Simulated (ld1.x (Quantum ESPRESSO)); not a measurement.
**LDA (PZ) TM dataset for bismuth, fully relativistic all-electron reference.**

bismuth, norm-conserving Troullier–Martins (Kleinman–Bylander form), made with ld1.x (Quantum ESPRESSO) 7.5 (LDA (PZ), fully relativistic). Core [Xe] 4f14 5d10, reference 6s2 6p2.75 (charge +0.25). Waves: 6s (bound): rc 1.90 bohr; 6p (bound): rc 2.50 bohr. Local part: all-electron potential smoothed inside 1.70 bohr (lloc = -1). Core correction: a·sin(br)/r model core, default radius (core density twice the valence density).

Open shells are filled in proportion to 2j + 1 (rel_dist='average').

Question: Estimate the cutoffs (Ry, on a coarse ladder) from which the occupation-weighted sum of valence levels, in a spherical-Bessel basis at the reference potential, stays within 10 and 1 mRy of its value at 400 Ry.

Answer: 25 Ry and 35 Ry.

Question: What does a ghost test show?

Answer: Ghost states, extra bound levels that the all-electron valence spectrum of the same l lacks: s at -74.1 eV, d at -13.6 eV, p3/2 at -5.3 eV. A true bound ghost makes a file unfit for plane-wave use.

Question: Which valence shell sets the plane-wave cutoff?

Answer: 6s: its level needs 35 Ry to come within 1 mRy, against 15 Ry for 6p.

Its largest configuration-test error is -779 meV (6s1 6p0). 5 of 7 tests not solved or not reliable. Not counted: 6s0 6p5 (solver errors, printed error -97.4 eV); 6s2 6p3 (solver errors, printed error -89.9 eV); 6s1 6p3 (solver errors, printed error -64.9 eV); 2 more.

The run behind this took 3.1 s of wall time on one thread (processor not recorded).
